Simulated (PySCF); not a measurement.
Highest harmonic wavenumber (cm⁻¹) of eight silicon and germanium compounds: PBE-D3(BJ) beside B3LYP-D3(BJ), computed with PySCF for isolated molecules in the bases named; differences from unrounded values. The eight are the first of their class met in an unordered collection, after screening for sound electronic states; none was chosen by its value. Each level has its own optimised geometry.

```tsv
molecule	basis	B3LYP-D3(BJ)	PBE-D3(BJ)	difference
C₂H₆F₂OSi, SMILES COC(F)(F)[SiH3]	def2-SVP	3169	…	…
BrFGeH₂O₂, SMILES [OH][Ge]([OH])([F])[Br]	def2-SVP	3831	…	…
C2H9NSi3, SMILES N1C[Si@@H]([SiH2]C=1)[SiH3]	def2-SVP	3074	3017	-58
C2H9NOSi2, SMILES [SiH2](O)/C=N\[SiH2]C	def2-SVP	3833	3671	-162
C₂H₅FO₂Si, SMILES C[Si@H](F)C(=O)O	def2-SVP	3670	3532	-138
Si(F)(OH)(NH2)2 (FH5N2OSi), SMILES N[Si](N)(O)F	def2-SVP	3882	3774	-108
GeH6OSi, SMILES [SiH3][O][GeH3]	def2-SVP	2240	2185	-56
C₂H₆F₂OSi, SMILES COC[SiH](F)F	def2-SVP	3128	…	…
```

Complete the blanks. (An estimate is asked for; the answer gives what the named calculation found.)


- C₂H₆F₂OSi, SMILES COC[SiH](F)F, PBE-D3(BJ): 3068
- C₂H₆F₂OSi, SMILES COC[SiH](F)F, difference: -61
- BrFGeH₂O₂, SMILES [OH][Ge]([OH])([F])[Br], PBE-D3(BJ): 3717
- BrFGeH₂O₂, SMILES [OH][Ge]([OH])([F])[Br], difference: -114
- C₂H₆F₂OSi, SMILES COC(F)(F)[SiH3], PBE-D3(BJ): 3110
- C₂H₆F₂OSi, SMILES COC(F)(F)[SiH3], difference: -59

PBE-D3(BJ) lies below B3LYP-D3(BJ) in 8 and above it in 0 of the eight; the mean signed difference is -94 and the largest -162 cm⁻¹.
